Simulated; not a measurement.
Input (PBE-QIDH/def2-TZVPD):

Input:
```yaml
crystal:
  periodic: [false, false, false]
  atoms:
    - {symbol: O, position_ang: [0.84597041, -0.68243539, -0.03783429]}
    - {symbol: N, position_ang: [0.21645173, 0.40634314, -0.02885563]}
    - {symbol: O, position_ang: [-1.03536567, 0.32688515, 0.06308297]}
basis:
  gaussian:
    orbitals: def2-TZVPD
hamiltonian:
  xc: {name: PBE-QIDH}
total_charge: -1
magnetization: {spin_polarized: false}
correlation: {electrons: outside_noble_gas}
```

End of the output:

```
integrals: 0.07 GiB planned
747 factors; integrals over basis functions are off by at most 5.7e-4 eV
mean field: 0.34 GiB planned
mean field evaluation 1: about -5568.1030 eV, gradient 3.8e1 eV
mean field evaluation 2: about -5568.1045 eV, gradient 3.8e1 eV
mean field evaluation 4: about -5570.8065 eV, gradient 5.4e0 eV
mean field evaluation 8: about -5570.8569 eV, gradient 6.4e-2 eV
mean field evaluation 16: about -5570.8570 eV, gradient 1.4e-5 eV
mean field -5570.85696539 eV, -204.7252174156 hartree, gradient 3.3e-6 eV, S^2 0.000000; 0 other end points of the search recorded, 0 dependent functions left out
3 core orbitals not correlated
reference -5570.85697827 eV, -204.7252178888 hartree; 9, 9 occupied and 105, 105 virtual orbitals, 747 factors
second order -21.55590329 eV of doubles, -0.00000000 eV of singles
Total energy: -5578.04227936 eV, -204.9892728337 hartree
```
